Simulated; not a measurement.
Reaction (ligand exchange at a Zn–O bond): `C[O][Zn][F]` + CH₃SH → `C[S][Zn][F]` + CH₃OH

Calculated with an electronic-structure code (gas phase, PBE0-D4/def2-TZVP geometries, no zero-point term in ΔE). CBS: MP2 limit from def2 TZ/QZ plus the TZ coupled-cluster correction, frozen cores. This one scheme is used for every species. Functionals use def2-TZVPP. B3LYP here is the variant with VWN-RPA as its local correlation; programs differ in this. Scalar relativity is left out up to krypton. Each species was taken in one conformer, which may not be the lowest.

| level | ΔE (kJ/mol) | difference from CCSD(T)/CBS |
| --- | --- | --- |
| PBE-D4 | -63.2 | -2.5 |
| BHLYP-D4 | -62.2 | -1.5 |
| BLYP | -53.7 | 7.0 |
| B3LYP | -57.7 | 3.0 |
| r2SCANh | -62.5 | -1.8 |
| MP2/def2-SVP | -44.7 | 16.0 |
| CCSD(T)/def2-SVP | -43.7 | 17.0 |
| HF/def2-TZVPP | -59.9 | 0.8 |
| CCSD(T)/def2-TZVPP | -53.7 | 7.0 |
| HF/CBS(def2) | -57.5 | 3.2 |
| CCSD(T)/CBS | -60.7 | 0 |

Largest T1 diagnostic among the species: 0.017.

From PBE to PBE0 (25 % exact exchange), in def2-TZVPP and without D4, ΔE moves by −4.0 kJ/mol. In def2-TZVPP, CCSD(T) changes the Hartree–Fock value by +6.2 kJ/mol (the triples alone add −0.3 kJ/mol) and MP2 by +4.6 kJ/mol. At CCSD(T), def2-SVP lies +17.0 kJ/mol from the extrapolated value and def2-TZVPP +7.0 kJ/mol.

Wall times of runs on species here (6 to 7 atoms): CCSD(T)/def2-SVP single point (2 runs), 0.2 to 0.55 s each; PBE0-D4/def2-TZVP vibrational analysis (3 runs), 7.5 to 71 s each. They ran on 2 to 4 threads of Arm Neoverse V2 or Intel Xeon 6975P-C (where recorded). Some hosts were shared with other jobs. The program was a development build.
